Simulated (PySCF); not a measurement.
B(F)(Cl)2(NH3) (BCl2FH3N), SMILES FB(Cl)Cl.N (of its parts, which are bonded in the computed structure), neutral, multiplicity 1.

Coordinates come from a B3LYP-D3(BJ)/def2-SVP optimisation. The structure was generated by enumeration; whether it is a known compound was not checked.

Level of theory: TDDFT-PBE/def2-SVPD run with PySCF 2.14.0.

Vertical excitations. Gas-phase values at a fixed geometry. State labels are in the subgroup Cs.

Computed lowest excited states:
```csv
state,symmetry,energy (eV),λ (nm),f,main pairs
S1,A",5.51,225,0.003,HOMO→LUMO 100 %
S2,A",5.91,210,0.000,HOMO−1→LUMO 100 %
S3,A',6.19,200,0.053,HOMO−2→LUMO 95 %
S4,A',6.33,196,0.041,HOMO−3→LUMO 96 %
S5,A',7.18,173,0.008,HOMO→LUMO+1 99 %
S6,A",7.24,171,0.016,"HOMO−4→LUMO 78 %, HOMO→LUMO+2 22 %"
S7,A",7.26,171,0.000,"HOMO→LUMO+2 78 %, HOMO−4→LUMO 21 %"
S8,A',7.53,165,0.001,HOMO−1→LUMO+1 100 %
S9,A",7.60,163,0.045,HOMO→LUMO+3 94 %
S10,A",7.63,162,0.001,HOMO−1→LUMO+2 99 %
T1,A",5.47,227,0,HOMO→LUMO 100 %
T2,A",5.84,212,0,HOMO−1→LUMO 100 %
T3,A',6.06,205,0,HOMO−2→LUMO 99 %
T4,A',6.26,198,0,HOMO−3→LUMO 99 %
```
Triplets are in the Tamm–Dancoff approximation, which puts them higher than full response would, so one can lie above its singlet here.
